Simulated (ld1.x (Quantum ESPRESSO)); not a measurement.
Cf: excitation energies, all-electron against PAW

californium (Cf), PAW, made with ld1.x (Quantum ESPRESSO) 7.5 (PBE, fully relativistic). Core [Xe] 4f14 5d10, reference 5f10 6s2 6p6 6d0 7s1.5 7p0.5. Waves: 6s (bound): rcut 1.65, rcutus 2.00 bohr; 7s (bound): rcut 1.65, rcutus 2.00 bohr; 6p (bound): rcut 2.30, rcutus 2.82 bohr; 7p (bound): rcut 2.30, rcutus 2.82 bohr; 6d (bound, empty): rcut 3.30, rcutus 4.10 bohr; 6d channel at 2.2 Ry: rcut 3.30, rcutus 4.10 bohr; 5f (bound): rcut 1.35, rcutus 1.40 bohr; 5f channel at 1.05 Ry: rcut 1.35, rcutus 1.40 bohr. Local part: all-electron potential smoothed inside 1.20 bohr (lloc = -2). Core correction: a·sin(br)/r model core inside 0.75 bohr. Augmentation charge: BESSEL, radius 1.50 bohr.

Open shells are filled in proportion to 2j + 1 (rel_dist='average').

Energies are relative to the spin-unpolarised reference configuration 5f10 6s2 6p6 6d0 7s1.5 7p0.5; without spin polarisation the order of configurations can differ from experiment. Not all tests gave a result: test run stopped at test 4 of 7 (negative rho).

| valence configuration | charge | ΔE all-electron (eV) | error AE − PS (meV) |
| --- | --- | --- | --- |
| 5f10 6s2 6p6 6d0 7s2 7p0 | 0 | -1.559 | +1.4 |
| 5f10 6s2 6p6 6d0 7s1 7p0 | +1 | 5.057 | +0.9 |
| 5f10 6s2 6p6 6d0 7s0 7p0 | +2 | 17.400 | +1.0 |

The ghost test of this file was not conclusive.

Cost: the calculation behind this took 5.6 s (wall time) on one thread (processor not recorded).
